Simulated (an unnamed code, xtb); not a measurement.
Ranking isomers of C6H7B

3 gas-phase structures of C6H7B, from a drawn sample of its isomers (lower ones may exist). Each was relaxed with GFN2-xTB:

A. `C=CB1C=CC=C1`, a singlet
B. `C=CC1=CBC=C1`, a singlet
C. `C=CC1=CC=CB1`, a singlet

Q: Estimate their order in r2SCAN-D4/def2-SVP energy at these geometries, lowest first.

A: Calculated order at r2SCAN-D4/def2-SVP: A (0.0), B (4.4), C (5.9) kcal/mol.

Energies above the lowest of each column, in kcal/mol; the last columns are at B3LYP-D3(BJ)/def2-SVP geometries:

| structure | GFN2-xTB | HF/STO-3G | r2SCAN-D4/def2-SVP | B3LYP-D3(BJ)/def2-SVP | CCSD(T)/def2-SVP + ΔMP2/def2-TZVPP |
| --- | --- | --- | --- | --- | --- |
| A | 10.5 | 0.0 | 0.0 | 0.0 | 0.0 |
| B | 0.0 | 6.4 | 4.4 | 4.7 | 5.4 |
| C | 0.8 | 7.7 | 5.9 | 6.2 | 7.2 |

CCSD(T)/def2-SVP + ΔMP2/def2-TZVPP puts A lowest; GFN2-xTB picks B. Flexible structures stand in one conformer each, not always the lowest. ΔMP2 is the change of the MP2 energy from the smaller to the larger basis.

Programs: unnamed code, xtb 6.7.1.

Wall time of the runs with 14 atoms in the input: unnamed code (15 runs), 0.26 to 17 s each. They ran on 2 threads of Intel Xeon 6975P-C (Granite Rapids). Each time covers all that its run computed. The hosts were shared with other jobs. The unnamed code was a development build.
